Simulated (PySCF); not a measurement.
C6H5FO.
Bonds: O1–C2, C2–C3 (aromatic), C3–C4 (aromatic), C4–C5 (aromatic), C5–C6 (aromatic), C6–C7 (aromatic), C7–F8, C2–C7 (aromatic). Hydrogens: H9 on O1; H10 on C3; H11 on C4; H12 on C5; H13 on C6.

The same species was optimised twice, with GFN2-xTB and with PBE0-D3(BJ)/def2-SVP (PySCF), and the same property calculations (PySCF, gas phase) were run on both structures.

| coordinate | GFN2-xTB | PBE0-D3(BJ)/def2-SVP | change |
| --- | --- | --- | --- |
| C7–F8 (Å) | 1.363 | 1.346 | -0.017 |
| C3–C4 (Å) | 1.383 | 1.394 | +0.011 |
| C5–C6 (Å) | 1.385 | 1.396 | +0.011 |
| C4–C5 (Å) | 1.385 | 1.394 | +0.009 |
| O1–C2 (Å) | 1.354 | 1.345 | -0.009 |
| C2–C7 (Å) | 1.393 | 1.399 | +0.006 |
| C6–C7 (Å) | 1.378 | 1.383 | +0.005 |
| C2–C3 (Å) | 1.391 | 1.395 | +0.004 |
| C6–C7–F8 (°) | 120.0 | 121.0 | +1.0 |
| O1–C2–C7 (°) | 122.1 | 121.0 | -1.1 |
| C2–C7–F8 (°) | 117.5 | 116.6 | -0.9 |
| O1–C2–C3 (°) | 120.1 | 120.8 | +0.7 |
| C3–C2–C7 (°) | 117.8 | 118.2 | +0.4 |
| C4–C5–C6 (°) | 119.9 | 119.7 | -0.2 |
| C5–C6–C7 (°) | 118.8 | 118.9 | +0.1 |
| C2–C7–C6 (°) | 122.5 | 122.3 | -0.2 |

Rotational constants: A = 3344, B = 2247, C = 1344 MHz (GFN2-xTB) against A = 3374, B = 2232, C = 1343 MHz (PBE0-D3(BJ)/def2-SVP). Point groups within 0.08 Å: Cs and Cs.

On the GFN2-xTB structure: HOMO (eV) -6.77 [PBE0/pcSseg-1]; LUMO (eV) -0.36 [PBE0/pcSseg-1]; dipole (D) 0.73 [PBE0/pcSseg-1]; GIAO shielding of O1 (ppm) 236.0 [PBE0/pcSseg-1]; GIAO shielding of C2 (ppm) 34.8 [PBE0/pcSseg-1]; GIAO shielding of C3 (ppm) 64.6 [PBE0/pcSseg-1]; GIAO shielding of C4 (ppm) 56.4 [PBE0/pcSseg-1]; GIAO shielding of C5 (ppm) 62.4 [PBE0/pcSseg-1]; GIAO shielding of C6 (ppm) 65.7 [PBE0/pcSseg-1]; GIAO shielding of C7 (ppm) 27.0 [PBE0/pcSseg-1]; GIAO shielding of F8 (ppm) 332.2 [PBE0/pcSseg-1].

Problem. What do these properties become on the PBE0-D3(BJ)/def2-SVP structure?

Solution. 
```tsv
property	level	on GFN2-xTB	on PBE0-D3(BJ)/def2-SVP	change
HOMO (eV)	PBE0/pcSseg-1	-6.77	-6.71	+0.06
LUMO (eV)	PBE0/pcSseg-1	-0.36	-0.37	-0.01
dipole (D)	PBE0/pcSseg-1	0.73	0.72	-0.01
energy, GFN2-xTB geometry as zero (kcal/mol)	PBE0/pcSseg-1	0.0	-0.2	-0.2
GIAO shielding of O1 (ppm)	PBE0/pcSseg-1	236.0	236.3	+0.3
GIAO shielding of C2 (ppm)	PBE0/pcSseg-1	34.8	33.8	-1.0
GIAO shielding of C3 (ppm)	PBE0/pcSseg-1	64.6	63.5	-1.1
GIAO shielding of C4 (ppm)	PBE0/pcSseg-1	56.4	53.9	-2.5
GIAO shielding of C5 (ppm)	PBE0/pcSseg-1	62.4	60.5	-1.9
GIAO shielding of C6 (ppm)	PBE0/pcSseg-1	65.7	64.5	-1.2
GIAO shielding of C7 (ppm)	PBE0/pcSseg-1	27.0	27.6	+0.6
GIAO shielding of F8 (ppm)	PBE0/pcSseg-1	332.2	335.8	+3.6
```

The heavy atoms differ by 0.014 Å rms after alignment. Among bonds between heavy atoms C7–F8 changes most (-0.017 Å). Changes are differences of the printed values. Neither structure is proved a minimum here.

Shape of the structure used: `[OH:1][c:2]1[cH:3][cH:4][cH:5][cH:6][c:7]1[F:8]`: H–O1–C2–C3 180°.

Wall-clock times with 13 atoms in the input: PBE0/pcSseg-1 NMR shielding (2 runs), 16 to 17 s each; PBE0-D3(BJ)/def2-SVP geometry optimisation, 37 s. They ran on one thread (processor not recorded). The times give a sense of scale, and aren't a controlled comparison.
